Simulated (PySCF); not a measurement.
A species of formula C4H14AsB has this rotational fingerprint, computed with PBE0-D3(BJ)/def2-SVP geometry optimisation, gas phase in PySCF 2.14.0:

```
Rotational constants : A = 4129, B = 1046, C = 1041 MHz
Dipole components    : |μa| = 3.24 D, |μb| = 1.58 D, |μc| = 0.01 D
Inertial defect      : -119.68 u·Å²
κ                    : -1.00
```

Question: Which candidate fits, each taken in the one conformer that was computed?
A. `[BH3-:1][AsH2+:2][C@@H:3]([CH3:4])[CH2:5][CH3:6]` with B1–As2–C3–C4 176°, As2–C3–C5–C6 171°
B. `[AsH3+][BH2-]C(C)(C)C`
C. `CC(C)(C)[AsH2+][BH3-]`
D. `[CH3:1][CH2:2][CH2:3][B@@H-:4]([CH3:5])[AsH3+:6]` with C1–C2–C3–B4 -175°, C2–C3–B4–C5 -175°

Answer: B. It is CC(C)(C)[BH2-][AsH3+]. The candidates at the same level (rigid rotor, commonest isotopes):

| SMILES | A (MHz) | B (MHz) | C (MHz) | μa (D) | μb (D) | μc (D) | Δ (u·Å²) | point group | rotor |
| --- | --- | --- | --- | --- | --- | --- | --- | --- | --- |
| CC(C)(C)[BH2-][AsH3+] | 4129 | 1046 | 1041 | 3.24 | 1.58 | 0.01 | -119.68 | near Cs | – |
| CCC[B@@H-](C)[AsH3+] | 2878 | 1114 | 849.9 | 1.92 | 2.35 | 0.80 | -34.58 | C1 | asymmetric top |
| [BH3-][AsH2+]C(C)(C)C | 3363 | 1596 | 1460 | 4.13 | 2.50 | 0.00 | -120.83 | Cs | asymmetric top |
| [BH3-][AsH2+][C@@H](C)CC | 3694 | 1308 | 1035 | 3.36 | 3.46 | 0.58 | -35.26 | C1 | asymmetric top |

`[BH3-][AsH2+]C(C)(C)C` has B 53 % too high; `CCC[B@@H-](C)[AsH3+]` has A 30 % too low; `[BH3-][AsH2+][C@@H](C)CC` has B 25 % too high. No structure here is proved a minimum.

Time and hardware: 4 timed runs behind this (PBE0-D3(BJ)/def2-SVP geometry optimisation; inputs of 20 atoms) needed 74 s to 11 min of wall time each, on one thread (processor not recorded).
